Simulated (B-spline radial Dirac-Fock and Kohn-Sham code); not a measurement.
## Characteristic X-ray lines: Rn⁴⁰⁺

System: radon as Rn⁴⁰⁺, 1s2 2s2 2p6 3s2 3p6 3d10 4s2 4p6 4d10.

These are calculated numbers from an atomic code on a B-spline grid; the model is ΔSCF Dirac-Fock with Breit, self-energy and vacuum polarisation, finite nucleus, configuration average. A line energy is the difference of two single-hole energies; the list is a selection of electric-dipole transitions between resolved j subshells. Correlation energy is missing from these numbers.

| line | energy (eV) | wavelength (Å) |
| --- | --- | --- |
| K-N3 | 97824.6 | 0.12674 |
| K-N2 | 97634.7 | 0.12699 |
| K-M3 | 94877.3 | 0.13068 |
| K-M2 | 94246.5 | 0.13155 |
| K-L3 | 83774.4 | 0.14800 |
| K-L2 | 81057.2 | 0.15296 |
| L1-N3 | 17494.0 | 0.70872 |
| L1-N2 | 17304.2 | 0.71650 |
| L2-N4 | 17001.2 | 0.72927 |
| L2-N1 | 16432.4 | 0.75451 |
| L1-M3 | 14546.8 | 0.85231 |
| L2-M4 | 14333.3 | 0.86501 |
| L3-N5 | 14322.1 | 0.86568 |
| L3-N4 | 14284.1 | 0.86799 |
| L1-M2 | 13916.0 | 0.89095 |
| L3-N1 | 13715.3 | 0.90399 |
| L2-M1 | 12866.3 | 0.96364 |
| L3-M5 | 11746.0 | 1.0555 |
| L3-M4 | 11616.2 | 1.0673 |
| L3-M1 | 10149.1 | 1.2216 |
| M3-N5 | 3219.2 | 3.8514 |
| M5-N3 | 2304.2 | 5.3808 |
| M4-N2 | 2244.2 | 5.5247 |
